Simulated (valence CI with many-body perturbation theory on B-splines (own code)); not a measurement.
## Cn XXXII in brief

Calculated by relativistic CI+MBPT: three valence electrons over a frozen Dirac-Fock core [Xe] 4f14 5d10, a basis of 8 s, 8 p, 9 d, 9 f, 6 g, 3 h, 2 i functions for each j, with the one-electron correlation potential Σ1, the two-electron term Σ2, the three-electron term Σ3, Breit, model QED; selected CI, second order for the rest (own B-spline code, finite nucleus).

No measured spectrum was set against this ion. As an estimate, large intervals hold to a few tenths of a per cent, small ones and those within an open d or f shell to about a per cent. Core correlation moves these levels by up to 11000 cm⁻¹, and in measured spectra 5 to 20 % of such shifts remained as error; rates that hang on mixing are uncertain with them. The start configuration was taken from a lighter ion of the sequence.

Levels are named by their leading jj configuration (3d3/2^4 stands for four electrons in 3d with j = 3/2), which in mixed levels can hold well under half, so a name can repeat and another be missing.

Rates and lifetimes use the calculated energies. Strong lines usually hold to 10 to 20 %, long lifetimes can be off by a factor of two.

(1) What is the ground level?

(2) Name the longest-lived excited levels whose lifetime is computed, and their main decay.

(3) What is the ionisation energy?

(4) How well does LS coupling describe the low levels?

(5) Where does the other parity begin?

Results:

(1) (5f5/2^3) J=9/2, composition 61 % 5f3 4I° + 32 % 5f3 2H° + 6 % 5f3 2G°, g = 0.811.

(2) (5f5/2^3) J=5/2 at 44151 cm⁻¹ lives 204 ms, mostly by M1 to (5f5/2^3) J=3/2; (5f5/2^2 5f7/2) J=15/2 at 101220 cm⁻¹ lives 43.0 ms, mostly by M1 to (5f5/2^2 5f7/2) J=13/2. The lifetime of (5f5/2^3) J=3/2 is too uncertain to give, and may be longer.

(3) 875.67 eV.

(4) Among the lowest 20 levels the leading LS term, summed over configurations, holds 53 % on average. For single configurations the figures are 53 % in LS and 96 % in jj coupling. Terms mix most in the J = 9/2 level at 119890 cm⁻¹, where the leading one holds 35 %.

(5) At (5f5/2^2 6s) J=7/2, 123510 cm⁻¹.

Run time: the run behind this took 2.4 min (wall time) on one thread of Arm Neoverse V2. The host was shared with other jobs.
